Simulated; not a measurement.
Task: The table gives one normalised radial function P(r) = r R(r) of Np+ in [Rn] 5f2 7s1 7p3 (r in bohr). Method: scalar-relativistic Kohn-Sham, LDA (Slater exchange, Perdew-Wang correlation), spin-unpolarised, spherical densities, finite nucleus; Fermi nuclear charge, rms radius 5.7436 fm; computed with a radial shooting solver on a logarithmic mesh with Libxc functionals.

| r | P |
|---|---|
| 0.003125 | 0.0058 |
| 0.004304 | 0.0095 |
| 0.005927 | 0.0152 |
| 0.008162 | 0.0238 |
| 0.01124 | 0.0357 |
| 0.01548 | 0.0505 |
| 0.02132 | 0.0648 |
| 0.02936 | 0.0707 |
| 0.04043 | 0.0559 |
| 0.05567 | 0.0101 |
| 0.07667 | -0.0568 |
| 0.1047 | -0.0972 |
| 0.1442 | -0.0514 |
| 0.1986 | 0.0730 |
| 0.2735 | 0.1343 |
| 0.3767 | 0.0062 |
| 0.5188 | -0.1782 |
| 0.7144 | -0.1298 |
| 0.9839 | 0.1557 |
| 1.355 | 0.3106 |
| 1.866 | 0.0752 |
| 2.57 | -0.3592 |
| 3.539 | -0.5923 |
| 4.873 | -0.4676 |
| 6.711 | -0.1999 |
| 9.242 | -0.0425 |
| 12.73 | -0.0038 |

Which n and l does it have? It may be an empty orbital.

Result: n = 7, l = 1: the number of nodes gives n - l - 1 = 5, the rise at small r (about r^(l+1), flatter next to the nucleus through relativity) gives l, and the extent must fit the shell. The curve is that of 7p. 7p: eigenvalue -8.873 eV, 5 radial nodes at r = 0.0586, 0.166, 0.380, 0.837, 1.98 bohr, <r> = 4.04 bohr, 90 % of the charge inside 5.75 bohr.

The calculation behind this took 0.16 s of wall time on one thread (processor not recorded).
